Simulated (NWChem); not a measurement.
```json
[
 {"": "A", "SMILES": "[OH][Mg][SeH]", "formula": "MgH2SeO", "geometry optimised at": "PBE0/def2-SVP"},
 {"": "B", "SMILES": "FBS", "formula": "BH2SF", "geometry optimised at": "PBE-D3(BJ)/def2-SVP"},
 {"": "C", "SMILES": "C#C/C=N/C", "formula": "C4H5N", "geometry optimised at": "PBE0/def2-SVP"},
 {"": "D", "SMILES": "[OH][Al]([CH]=C)[F]", "formula": "C2H4AlFO", "geometry optimised at": "PBE0/def2-SVP"}
]
```

**Question.** Rank by dipole moment, lowest first, as NWChem gives it at PBE0/3-21G. Flexible species stand in one conformer each, which need not be the lowest.

**Answer.** D (0.94 D), C (1.49 D), B (1.84 D), A (2.87 D)
